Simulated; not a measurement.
The radium ion Ra47+, 41 electrons, occupied as [Kr] 4d5 (the NIST ground configuration). All-electron calculation, scalar-relativistic Kohn-Sham, PBE, spin-polarised, spherical densities, finite nucleus; open shells are filled with parallel spins first (spin-orbit coupling, left out, can overturn this in heavy ions); Fermi nuclear charge, rms radius 5.7211 fm. Program: a radial shooting solver on a logarithmic mesh with Libxc functionals.

Radial electron density D(r) = 4 pi r^2 rho(r):

r (bohr),D(r) (e/bohr),spin D(r)
0.0005693,7.934,-0.000185
0.000647,9.539,-0.000221
0.0007354,11.44,-0.000265
0.0008358,13.69,-0.000316
0.0009424,16.16,-0.000372
0.001071,19.24,-0.000441
0.001217,22.82,-0.000520
0.001384,26.97,-0.000612
0.001572,31.74,-0.000715
0.001787,37.17,-0.000832
0.002031,43.31,-0.000962
0.00229,49.71,-0.00109
0.002603,57.20,-0.00125
0.002958,65.31,-0.00140
0.003362,73.94,-0.00157
0.003821,82.88,-0.00172
0.004343,91.90,-0.00187
0.004936,100.6,-0.00198
0.005566,108.2,-0.00205
0.006326,115.3,-0.00204
0.00719,120.7,-0.00190
0.008171,124.2,-0.00152
0.009287,125.5,-0.000732
0.01056,124.6,0.000827
0.012,121.7,0.00382
0.01353,118.0,0.00904
0.01537,113.9,0.0193
0.01747,111.3,0.0383
0.01986,111.5,0.0728
0.02257,115.9,0.134
0.02565,124.8,0.240
0.02916,137.3,0.418
0.03287,150.4,0.683
0.03736,162.6,1.12
0.04246,169.4,1.76
0.04826,168.5,2.66
0.05485,159.9,3.82
0.06234,146.8,5.20
0.07085,135.0,6.61
0.07989,130.3,7.69
0.0908,134.5,8.19
0.1032,145.2,7.63
0.1173,154.2,5.85
0.1333,152.2,3.23
0.1515,135.0,0.787
0.1722,106.9,-0.0220
0.1942,80.82,1.80
0.2207,63.18,6.62
0.2508,58.68,13.0
0.285,60.67,18.3
0.324,59.12,20.1
0.3682,48.96,17.6
0.4185,32.99,12.5
0.4718,18.52,7.34
0.5363,7.882,3.32
0.6095,2.570,1.16
0.6927,0.6244,0.304
0.7873,0.1093,0.0579
0.8948,0.01328,0.00768
1.017,0.001073,0.000676

D(r) has 4 maxima, at r = 0.00936, 0.0446, 0.123, 0.297 bohr, and minima at 0.0185, 0.0805, 0.249 bohr, inside which lie 1.85, 10.92, 29.34 electrons.

Cost: the run behind this took 0.2 s (wall time) on one thread (processor not recorded).
